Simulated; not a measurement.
Reactions of CH₉NOSi₂ (`C[SiH](N)O[SiH3]`).

Isolated molecules relaxed with PBE0-D4/def2-TZVP; ΔE leaves out vibrations. CCSD(T)/CBS adds triple-zeta CCSD(T) − MP2 to the extrapolated MP2 energy (def2 sets, frozen cores). This one scheme is used for every species. For Ge outer-core shells are correlated without core-valence functions, which leaves a few kJ/mol of doubt a bond. Scalar relativity is left out up to krypton. One conformer a species, not always the lowest.

(1) Order these by ΔE at CCSD(T)/CBS, lowest first. (Estimate.)
A. `C[SiH](N)O[SiH3]` → `CO[SiH](N)[SiH3]`
B. `C[SiH](N)O[SiH3]` + `B1CN1` → `[SiH3]N1BC1` + `C[SiH](N)O`
C. `C[SiH](N)O[SiH3]` + `O[SiH]([SiH3])[AlH][Cl]` → `C[SiH](N)[AlH][Cl]` + `O[SiH]([SiH3])O[SiH3]`
D. `C[SiH](N)O[SiH3]` + `N[SiH](F)BCl` → `C[Si@H](N)[Si@@H](N)F` + `[SiH3]OBCl`
E. `C[SiH](N)O[SiH3]` + H₂ → `C[SiH2]N` + `O[SiH3]`
F. `C[SiH](N)O[SiH3]` + `[CH3][GeH2][CH2]N` → `N[SiH](N)O[SiH3]` + `C[CH2][GeH2][CH3]`

Largest T1 diagnostic: 0.013, for `B1CN1`.

Results:

(1) F (-111.0 kJ/mol), D (-20.6 kJ/mol), C (+18.0 kJ/mol), B (+35.0 kJ/mol), E (+116.7 kJ/mol), A (+218.2 kJ/mol).

Wall-clock times of runs on species here: PBE0-D4/def2-TZVP vibrational analysis (10 runs), 0.15 s to 5.3 min each. They ran on 2 to 4 threads of various Arm Neoverse and Intel Xeon processors (where recorded), plus one NVIDIA H100 GPU for one of the runs. Some shared hosts and GPUs; development build.
